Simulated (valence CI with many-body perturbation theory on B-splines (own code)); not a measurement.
**Mt44+: input, log and results**

Calculated by configuration interaction combined with many-body perturbation theory (CI+MBPT): five valence electrons over a frozen Dirac-Fock core [Kr] 4d10 4f14, a basis of 6 s, 6 p, 5 d, 3 f, 1 g functions for each j, with the one-electron correlation potential Σ1 (screened to all orders), the two-electron term Σ2, the three-electron term Σ3, Breit, model QED; selected single and double excitations, second order for the rest, scaled by the run's own slope (own B-spline code, finite nucleus).

Command, and the settings that its task file holds:

```sh
python run_cv.py task.json out
```

```
atom Mt  Z=109  mass_number=277  rms_radius_fm=6.0196
core [Kr] 4d10 4f14
valence 5s2 5p3
avg = 1
basis = S
breit = 1
cap = 10000
capref = 1200
cscale = 1
de = 0.0
dress = 0
eps = 2e-08
extrap = 1
h = 0.27
hh = 1
l2 = 3
lcore = 6
maxit = 3
n2 = 5
natural = 1
nlev = 21
nno = [3, 3, 3, 2, 1]
nroot = 26
nsp = [3, 3, 2, 1, 0]
pt2 = 1
qed = 1
rpa = 1
s1 = 1
s2 = 1
s3 = 1
screen = 1
tol = 2e-05
whole = 1
```

It took 78 s on 1 thread of Arm Neoverse V1 (shared host).

Log. The first blocks belong to the next ion, which gives the ionisation energy. Fields: 2J, parity (1 odd), roots, reference size, generating configurations, candidates as configurations/state functions, variational space P, stored matrix elements, Davidson steps; e2 is the range of second-order energies in hartree. The first line gives the box (bohr), its intervals, the orbitals and the steps of their self-consistent field. Window is the range of levels sought, series limit the energy at which the first omitted orbital would enter, core excitation an estimate of the first excitation out of the core, left out the lowest levels not solved, and shifts from estimates the range by which levels moved from their first estimate, all in cm⁻¹.

```
rmax 3.3 intervals 57 orbitals 36 references ['5s2 5p3', '5s 5p4', '5s2 5p2 5d', '5s2 5p2 5f', '5s 5p3 5d'] scf 4 t 1.6
2J=0 par=0 roots 2 ref 16 generators 5 cand 2468/3820 P 723/999 nnz 0 it 0
2J=0 par=0 roots 2 ref 16 generators 8 cand 2457/4107 P 1059/1534 nnz 0 it 3
   second order: generators 16 cand 5054/9062 e2 -0.00002 -0.00001
reference levels 428, estimated 34, window 2784012 1/cm; series limit 4853279, core excitation 3480015
2J=3 par=1 roots 3 ref 46 generators 6 cand 3948/32560 P 941/3559 nnz 1.5e+06 it 3
2J=3 par=1 roots 3 ref 46 generators 15 cand 7746/76467 P 1957/8965 nnz 8.1e+06 it 3
   second order: generators 25 cand 10620/128639 e2 -0.00009 -0.00004
2J=3 par=0 roots 3 ref 61 generators 5 cand 4088/29654 P 857/3570 nnz 1.5e+06 it 3
2J=3 par=0 roots 3 ref 61 generators 14 cand 9044/91723 P 1880/9999 nnz 1e+07 it 3
   second order: generators 27 cand 11878/147145 e2 -0.00031 -0.00009
2J=5 par=0 roots 3 ref 63 generators 4 cand 3906/34173 P 796/3585 nnz 1.5e+06 it 3
2J=5 par=0 roots 3 ref 63 generators 18 cand 10824/130485 P 1759/9990 nnz 1e+07 it 3
   second order: generators 30 cand 12864/193504 e2 -0.00066 -0.00023
2J=5 par=1 roots 2 ref 44 generators 4 cand 4160/28075 P 811/3552 nnz 1.4e+06 it 3
2J=5 par=1 roots 2 ref 44 generators 14 cand 10324/128341 P 1837/9998 nnz 1e+07 it 3
   second order: generators 26 cand 13560/205633 e2 -0.00012 -0.00008
2J=1 par=1 roots 2 ref 29 generators 6 cand 4953/25736 P 1035/3538 nnz 1.4e+06 it 3
2J=1 par=1 roots 2 ref 29 generators 11 cand 7944/51341 P 2437/9479 nnz 7.7e+06 it 3
   second order: generators 23 cand 10480/75280 e2 -0.00007 -0.00004
2J=1 par=0 roots 2 ref 40 generators 5 cand 4153/19272 P 1055/3534 nnz 1.4e+06 it 3
2J=1 par=0 roots 2 ref 40 generators 12 cand 7649/44713 P 2457/9607 nnz 7.9e+06 it 3
   second order: generators 17 cand 8675/55103 e2 -0.00006 -0.00004
left out: unestimated 4062389, estimated 3069350, shifts from estimates -43 to 3
operators 6.3
```

The Davidson iterations stopped at their limit. The settings are bad on purpose, so the numbers may not be properties of the ion.

No measured spectrum was set against this ion. As an estimate, large intervals hold to a few tenths of a per cent, small ones and those within an open d or f shell to about a per cent. The list stops below the first excitations out of the core. The start configuration was taken from a lighter ion of the sequence.

```yaml
Valence_energy: -384.8483 hartree
Ionisation_energy: 1776.4 eV
Reference_configurations_for_the_orbitals: 5s2 5p3, 5s 5p4, 5s2 5p2 5d, 5s2 5p2 5f, 5s 5p3 5d
Radial_orbitals: 36
Box_radius: 3.318 bohr
Largest_variational_space: 9999
Lowest_levels: (5s^2 5p1/2^2 5p3/2) J=3/2 0, (5s^2 5p1/2^2 5d3/2) J=3/2 1288300, (5s^2 5p1/2^2 5d5/2) J=5/2 1641400, (5s^2 5p1/2 5p3/2^2) J=3/2 1749700, (5s^2 5p1/2 5p3/2^2) J=5/2 1783900, (5s^2 5p1/2 5p3/2^2) J=1/2 1831200, (5s 5p1/2^2 5p3/2^2) J=5/2 2603600, (5s 5p1/2^2 5p3/2^2) J=1/2 2705300, (5s 5p1/2^2 5p3/2^2) J=3/2 2712400 cm⁻¹
```

Levels are named by their leading jj configuration (3d3/2^4 stands for four electrons in 3d with j = 3/2), which in mixed levels can hold well under half, so a name can repeat and another be missing.
